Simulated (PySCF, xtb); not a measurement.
Be(Br)(iPr) (C3H7BeBr), SMILES C[CH](C)[Be][Br].

GFN2-xTB in xtb at its own geometry gives an orbital gap of 4.85 eV and a dipole moment of 3.21 D.

Coordinates come from a ωB97X-D3(BJ)/def2-SVP optimisation. The structure was generated by enumeration; whether it is a known compound was not checked. Other conformers were not sampled.

Q: What does ωB97X/def2-TZVP in PySCF give? (The exact figures need the calculation; the answer reports its results.)

A: gap 11.55 eV (levels -10.11 and 1.44 eV), dipole 1.15 D.
